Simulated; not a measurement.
Reaction (formal exchange of groups at the Si–C bond): `F[C@H]1O[C@H]1[SiH3]` + `F[CH2][GaH][SH]` → `[SiH3][CH2][GaH][SH]` + `F[C@@H]1O[C@H]1F`

Gas-phase electronic energies from the program, PBE0-D4/def2-TZVP geometries. CBS: MP2 limit from def2 TZ/QZ plus the TZ coupled-cluster correction, frozen cores. Functionals use def2-TZVPP. B3LYP here is the variant with VWN-RPA as its local correlation; programs differ in this. For Ga outer-core shells are correlated without core-valence functions, which leaves a few kJ/mol of doubt a bond. Scalar relativity is left out up to krypton. Each species was taken in one conformer, which may not be the lowest.

```
             level  ΔE (kJ/mol)
         r2SCAN-D4        -75.1
           ωB97M-V        -72.7
            B2PLYP        -69.7
              PBE0        -75.0
             B3LYP        -64.0
    MP2/def2-TZVPP        -80.6
   CCSD/def2-TZVPP        -75.7
CCSD(T)/def2-TZVPP        -76.3
```

Question: What does CCSD(T)/CBS give? (Estimate.)

Answer: The calculation gave: -73.9 kJ/mol. The listed levels differ from it by -1.2, 1.2, 4.2, -1.1, 9.9, -6.7, -1.8, -2.4 kJ/mol.

Largest T1 diagnostic among the species: 0.013.

The D4 term adds −3.4 kJ/mol with B3LYP and −2.1 kJ/mol with PBE0; it sums over pairs of atoms, weighted by their polarisabilities, and B3LYP, whose exchange is more repulsive, gets the larger term. From PBE to PBE0 (25 % exact exchange), in def2-TZVPP and without D4, ΔE moves by −5.9 kJ/mol.

CCSD(T)/CBS has its own doubt, a few kJ/mol and more with outer-core shells, so smaller differences from it don't rank the levels.

Wall-clock times of runs on species here (7 to 11 atoms): PBE0-D4/def2-TZVPP single point (4 runs), 0.95 to 3.6 s each; r2SCAN-D4/def2-TZVPP single point (4 runs), 1.3 to 5.5 s each; PBE0-D4/def2-TZVP relaxation (4 runs), 7.5 to 29 s each; CCSD(T)/def2-TZVPP single point (4 runs), 23 s to 2.6 min each. They ran on 4 threads of various AMD EPYC, Arm Neoverse and Intel Xeon processors. The hosts were shared with other jobs. The program was a development build.
